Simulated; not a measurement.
Reactions of `F[SiH](F)C=C[SiH3]`.

Calculated with an electronic-structure code (gas phase, PBE0-D4/def2-TZVP geometries, no zero-point term in ΔE). CCSD(T)/CBS is the MP2 limit (def2-TZVPP, def2-QZVPP) plus CCSD(T) − MP2 in def2-TZVPP, frozen cores. This one scheme is used for every species. Double bonds are as drawn, so ΔE can hold a change between cis and trans. DFT in def2-TZVPP. def2 core potentials past Kr. For Br, Ge, Sb outer-core shells are correlated without core-valence functions, which leaves a few kJ/mol of doubt a bond. Scalar relativity is left out up to krypton. Each species was taken in one conformer, which may not be the lowest.

```csv
reaction,PBE0-D4 (kJ/mol)
`F[SiH](F)/C=C\[SiH3]` + `O[SiH2]F` → `F[SiH2]O[SiH](F)F` + `C=C[SiH3]`,-128
`F[SiH](F)/C=C\[SiH3]` + HCl → `[SiH3]/C=C/Cl` + `F[SiH2]F`,49
`F[SiH](F)/C=C\[SiH3]` + `O[SiH3]` → `[SiH3]O[SiH3]` + `C=C[SiH](F)F`,-104
`F[SiH](F)/C=C\[SiH3]` + HCl → `F[SiH](F)Cl` + `C=C[SiH3]`,-102
`F[SiH](F)/C=C\[SiH3]` + `NC(N)S` → `NC(S)N[SiH3]` + `C=C[SiH](F)F`,-54
`F[SiH](F)/C=C\[SiH3]` + `[NH2][SbH2]` → `[SiH3][NH][SbH2]` + `C=C[SiH](F)F`,-61
`F[SiH](F)/C=C\[SiH3]` + HBr → `F[SiH](F)Br` + `C=C[SiH3]`,-94
`F[SiH](F)/C=C\[SiH3]` + `CN[SiH2]F` → `CN([SiH3])[SiH2]F` + `C=C[SiH](F)F`,-54
`F[SiH](F)/C=C\[SiH3]` + `C[SiH3]` → `C[SiH2][SiH](F)F` + `C=C[SiH3]`,6
`F[SiH](F)/C=C\[SiH3]` + `[OH][GeH3]` → `F[SiH](F)[O][GeH3]` + `C=C[SiH3]`,-135
```

Task: Give the CCSD(T)/CBS values in the same order. (Estimate.)

Result: the program gave: -139, 51, -115, -104, -60, -69, -97, -62, 14, -145 kJ/mol.

Largest T1 diagnostic: 0.013, for `[NH2][SbH2]`.

Wall times of runs on species here (2 to 13 atoms): PBE0-D4/def2-TZVPP single point (23 runs), 0.2 to 5.5 s each on 2 to 4 threads, plus one NVIDIA H100 GPU for one of the runs; PBE0-D4/def2-TZVP vibrational analysis (21 runs), 1.5 s to 4.2 min each on 2 to 4 threads. They ran on various AMD EPYC, Arm Neoverse and Intel Xeon processors (where recorded). Some hosts and some GPUs were shared, and the program was a development build.
